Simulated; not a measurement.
Reaction (formal exchange of groups at the Si–N bond): `C=C[SiH2]N[SiH3]` + `C/C=C\OC` → `CO/C=C/[SiH3]` + `C=C[SiH2]NC`

Gas-phase electronic energies from the program, PBE0-D4/def2-TZVP geometries. CCSD(T)/CBS adds triple-zeta CCSD(T) − MP2 to the extrapolated MP2 energy (def2 sets, frozen cores). Double bonds are as drawn, so ΔE can hold a change between cis and trans. DFT in def2-TZVPP. B3LYP here is the variant with VWN-RPA as its local correlation; programs differ in this. HSE06 is defined as in plane-wave codes. One conformer a species, not always the lowest.

`C=C[SiH2]N[SiH3]`:

```xyz
14

C    -0.659    2.854   -0.262
C    -0.965    1.569   -0.094
Si    0.222    0.358    0.664
N     0.592   -0.939   -0.415
Si    0.475   -2.641   -0.164
H     0.307    3.250    0.041
H    -1.350    3.566   -0.704
H    -1.947    1.226   -0.419
H    -0.350   -0.279    1.878
H     1.431    1.147    1.037
H     0.945   -0.655   -1.320
H    -0.122   -2.856    1.177
H    -0.382   -3.286   -1.198
H     1.804   -3.312   -0.220
```

`C/C=C\OC`:

Z-matrix (Å, degrees):
```
C
C 1 1.490
H 1 1.094 2 111.1
H 1 1.095 2 111.2 3 -118.8
H 1 1.090 2 111.2 3 120.7
C 2 1.328 1 125.2 3 -123.6
H 2 1.084 1 118.5 3 57.0
O 6 1.355 2 122.8 1 -1.1
H 6 1.088 2 121.7 1 180.0
C 8 1.407 6 114.8 2 169.9
H 10 1.096 8 111.4 6 -64.4
H 10 1.089 8 107.0 6 176.5
H 10 1.096 8 111.3 6 57.5
```

`CO/C=C/[SiH3]`:

Z-matrix (Å, degrees):
```
C
O 1 1.410
H 1 1.095 2 111.0
H 1 1.088 2 106.4 3 119.2
H 1 1.095 2 111.0 3 -121.5
C 2 1.340 1 117.0 3 60.8
C 6 1.337 2 128.4 1 -0.0
H 6 1.087 2 109.6 1 180.0
Si 7 1.844 6 120.8 2 -180.0
H 7 1.086 6 119.6 2 -0.0
H 9 1.489 7 111.7 6 -120.2
H 9 1.489 7 111.8 6 120.0
H 9 1.488 7 108.8 6 -0.1
```

`C=C[SiH2]NC`:

Cartesian coordinates in Å:
```
C -0.113 0.093 -2.426
C -0.388 -0.971 -1.677
Si -0.191 -0.998 0.173
N -0.084 0.618 0.745
C 0.509 0.987 2.012
H 0.263 1.012 -1.985
H -0.247 0.094 -3.504
H -0.761 -1.866 -2.172
H 1.063 -1.677 0.604
H -1.323 -1.805 0.728
H -0.798 1.262 0.438
H -0.186 0.929 2.860
H 0.910 2.004 1.974
H 1.346 0.318 2.229
```

```tsv
level	ΔE (kJ/mol)	difference from CCSD(T)/CBS
r2SCAN-D4	81.2	-5.5
HSE06-D4	79.5	-7.2
BHLYP-D4	88.7	2.0
B2PLYP	85.7	-1.0
PBE-QIDH	84.3	-2.4
r2SCAN	81.4	-5.3
B3LYP	84.7	-2.0
HF/def2-TZVPP	94.2	7.5
CCSD(T)/def2-TZVPP	84.8	-1.9
SCS-MP2/def2-QZVPP	89.4	2.7
CCSD(T)/CBS	86.7	0
```

Largest T1 diagnostic among the species: 0.013.

From PBE to PBE0 (25 % exact exchange), in def2-TZVPP and without D4, ΔE moves by +4.5 kJ/mol. At CCSD(T), def2-SVP lies −9.2 kJ/mol from the extrapolated value and def2-TZVPP −1.9 kJ/mol. In def2-TZVPP, CCSD(T) changes the Hartree–Fock value by −9.3 kJ/mol (the triples alone add −2.4 kJ/mol) and MP2 changes it by −7.1 kJ/mol.

CCSD(T)/CBS has its own doubt, a few kJ/mol and more with outer-core shells, so smaller differences from it don't rank the levels.

Wall times of runs on species here (13 to 14 atoms): PBE0-D4/def2-TZVPP single point (4 runs), 0.9 to 3.3 s each; BHLYP-D4/def2-TZVPP single point (4 runs), 1 to 3.6 s each; CCSD(T)/def2-SVP single point (4 runs), 1.9 to 6.5 s each; MP2/def2-QZVPP single point (4 runs), 8 to 27 s each; PBE0-D4/def2-TZVP vibrational analysis (4 runs), 59 s to 3.1 min each; CCSD(T)/def2-TZVPP single point (4 runs), 50 s to 11 min each. They ran on 4 threads of various AMD EPYC, Arm Neoverse and Intel Xeon processors. The hosts were shared, so the times are rough. The program was a development build.
